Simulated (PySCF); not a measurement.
A species of formula C4H14OSi3 has this rotational fingerprint, computed with PBE0/pcSseg-1 in PySCF (dipole) on a GFN2-xTB geometry, gas phase:

| Quantity | Value |
| --- | --- |
| Rotational constants | A = 1331, B = 816.1, C = 716.1 MHz |
| Dipole components | \|μa\| = 1.10 D, \|μb\| = 1.23 D, \|μc\| = 1.14 D |
| Inertial defect | -293.11 u·Å² |
| κ | -0.67 |

**Question.** Which candidate fits, each taken in the one conformer that was computed?
A. `[SiH3:1][SiH2:2][O:3][SiH2:4][CH2:5][CH:6]1[CH2:7][CH2:8]1` with Si1–Si2–O3–Si4 172°, Si2–O3–Si4–C5 175°, O3–Si4–C5–C6 -179°, Si4–C5–C6–C7 -152°
B. `[CH3:1][C@H:2]([SiH2:3][CH:4]=[O:5])[SiH2:6][CH2:7][SiH3:8]` with C1–C2–Si3–C4 -170°, C2–Si3–C4–O5 25°, C1–C2–Si6–C7 85°, C2–Si6–C7–Si8 -61°
C. `[CH2:1]=[CH:2][SiH2:3][Si@H:4]([SiH3:5])[O:6][CH2:7][CH3:8]` with C1–C2–Si3–Si4 110°, C2–Si3–Si4–Si5 -56°, Si3–Si4–O6–C7 174°, Si4–O6–C7–C8 70°
D. `[CH2:1]=[CH:2][SiH2:3][O:4][SiH2:5][SiH:6]([CH3:7])[CH3:8]` with C1–C2–Si3–O4 -150°, C2–Si3–O4–Si5 43°, Si3–O4–Si5–Si6 -44°, O4–Si5–Si6–C7 67°

**Answer.** B. It is C[C@H]([SiH2]C=O)[SiH2]C[SiH3], an asymmetric top, point group C1. The candidates at the same level (rigid rotor, commonest isotopes):

| SMILES | A (MHz) | B (MHz) | C (MHz) | μa (D) | μb (D) | μc (D) | Δ (u·Å²) | point group | rotor |
| --- | --- | --- | --- | --- | --- | --- | --- | --- | --- |
| C[C@H]([SiH2]C=O)[SiH2]C[SiH3] | 1331 | 816.1 | 716.1 | 1.10 | 1.23 | 1.14 | -293.11 | C1 | asymmetric top |
| [SiH3][SiH2]O[SiH2]CC1CC1 | 2498 | 420.2 | 375.2 | 0.37 | 0.02 | 0.12 | -58.07 | C1 | near-prolate asymmetric top |
| C=C[SiH2][Si@H]([SiH3])OCC | 1730 | 617.5 | 492.5 | 0.85 | 0.39 | 0.31 | -84.43 | C1 | asymmetric top |
| C=C[SiH2]O[SiH2][SiH](C)C | 1667 | 662.6 | 507.1 | 0.44 | 1.31 | 0.34 | -69.30 | C1 | asymmetric top |

`C=C[SiH2]O[SiH2][SiH](C)C` has C 29 % too low; `C=C[SiH2][Si@H]([SiH3])OCC` has C 31 % too low; `[SiH3][SiH2]O[SiH2]CC1CC1` has A 88 % too high. No structure here is proved a minimum.

Run times: 4 timed runs behind this (PBE0/pcSseg-1 NMR shielding; inputs of 22 atoms) needed 77 s to 1.9 min of wall time each, on one thread of various Arm Neoverse and Intel Xeon processors. The hosts were shared with other jobs, which can slow a run.
